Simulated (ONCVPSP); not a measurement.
**Building the ONCV potential for Co (PBEsol, scalar-relativistic).**

| Quantity | Value |
| --- | --- |
| Element | Co |
| Generator | ONCVPSP 4.0.1 |
| Type | optimised norm-conserving Vanderbilt (ONCV) |
| Functional | PBEsol |
| Relativity | scalar-relativistic |
| Frozen core | [Ar] |
| Valence charge | 9 |
| Reference configuration | 3d7 4s2 |
| Partial waves | 4s: rc 2.05 bohr, ncon 5, nbas 10, qcut 3.9 1/bohr, 2 projectors, debl 1 Ha; p scattering state at 0.33 Ha: rc 1.95 bohr, ncon 4, nbas 8, qcut 4.9 1/bohr, 1 projector; 3d: rc 1.35 bohr, ncon 5, nbas 10, qcut 11.1 1/bohr, 1 projector |
| Local potential | polynomial inside 1.05 bohr (lpopt 1, dvloc0 1 Ha) |
| Core correction | Teter function fitted to the true core (icmod 2), fcfact 1.22 |

All-electron outer shells of the reference configuration (PBEsol, scalar-relativistic, ld1.x):

```csv
shell,level (eV),outermost node (bohr),outermost maximum (bohr)
3p,-65.51,0.28,0.68
3d,-8.23,–,0.66
4s,-5.49,0.96,2.32
```

Q: Estimate the cutoffs (Ha) at which the residual kinetic energy of the hardest occupied pseudo-wave falls to 1 and 0.1 mHa per electron.

A: 54 Ha and 60 Ha.

Q: What does a ghost test show?

A: No bound ghost flagged; GHOST(+) flagged for s at 0.20 eV, p at 32.4 eV.

Q: Which valence shell sets the plane-wave cutoff?

A: 3d: 54 Ha for 1 mHa per electron, against 5 Ha for 4s.

4 of 4 tests not solved or not reliable.

Run time: the ONCVPSP run behind this needed 3.3 s of wall time on one thread (processor not recorded).
